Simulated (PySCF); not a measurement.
# A survey of ¹⁹F NMR shifts

[PySCF 2.14: GFN2-xTB geometry; NMR shieldings at PBE0/pcSseg-1/GIAO; gas phase; relativity neglected; averaged over atoms made equivalent by symmetry, fast rotation or ring inversion; single conformer]

Shieldings were converted by a linear fit to measured shifts: ¹⁹F (scatter 6.0 ppm rms, 7.0 ppm with the 5 outliers that the fit left out vs CFCl3, solution or neat liquid, with a term for F on sp3 carbon). A few per cent of atoms miss by over 2 rms, more outside the fitted compound classes.

(1) Give the ¹⁹F shifts of `O=C1CC(=S)C[C@H]1C(F)F`, `O=C(O)Cc1ccc(F)cc1`, `COc1cccc(C(=O)F)c1`, `FC(F)(F)[C@]12[C@@H]3C[C@@]1(F)C[C@@H]32`, `F[C@@H]1C=C(C(F)(F)F)[C@H]2C[C@@H]12`, `CCC1=C(F)C(=O)C=CC1=O`, `FC(F)C1[SiH2]C[SiH2]1`.

(2) Order these by ¹⁹F shift, lowest first.
A. C#CC(=C)[C@@H](Cl)C(F)(F)F
B. O=S(=O)(Cl)c1ccc(F)s1
C. COc1cccc(C(=O)F)c1

Results:

(1) 
```csv
compound,environment,δ (ppm)
[O:1]=[C:2]1[CH2:3][C:4](=[S:5])[CH2:6][C@H:7]1[CH:8]([F:9])[F:10],F10: fluorine of a CF2 group,-116.0
[O:1]=[C:2]1[CH2:3][C:4](=[S:5])[CH2:6][C@H:7]1[CH:8]([F:9])[F:10],F9: fluorine of a CF2 group,-125.8
O=C(O)Cc1ccc(F)cc1,aryl fluorine,-114.8
COc1cccc(C(=O)F)c1,fluorine bonded to C,9.1
[F:1][C:2]([F:3])([F:4])[C@:5]12[C@@H:6]3[CH2:7][C@@:8]1([F:9])[CH2:10][C@H:11]23,F1/3/4: fluorine of a CF3 group (×3),-64.8
[F:1][C:2]([F:3])([F:4])[C@:5]12[C@@H:6]3[CH2:7][C@@:8]1([F:9])[CH2:10][C@H:11]23,F9: fluorine on an sp3 carbon,-147.5
[F:1][C@@H:2]1[CH:3]=[C:4]([C:5]([F:6])([F:7])[F:8])[C@H:9]2[CH2:10][C@@H:11]12,F6/7/8: fluorine of a CF3 group (×3),-67.5
[F:1][C@@H:2]1[CH:3]=[C:4]([C:5]([F:6])([F:7])[F:8])[C@H:9]2[CH2:10][C@@H:11]12,F1: fluorine on an sp3 carbon,-166.0
CCC1=C(F)C(=O)C=CC1=O,vinylic fluorine,-117.4
FC(F)C1[SiH2]C[SiH2]1,fluorine of a CF2 group (×2),-103.6
```

(2) B (-110.6 ppm, aryl fluorine), A (-67.4 ppm, fluorine of a CF3 group), C (9.1 ppm, fluorine bonded to C).

Time and hardware: 10 timed runs behind this (PBE0/pcSseg-1 NMR shielding; inputs of 12 to 18 atoms) needed 17 s to 1.9 min of wall time each (median 53 s), on one thread of various Arm Neoverse and Intel Xeon processors (where recorded). Some hosts were shared, so the times are rough.
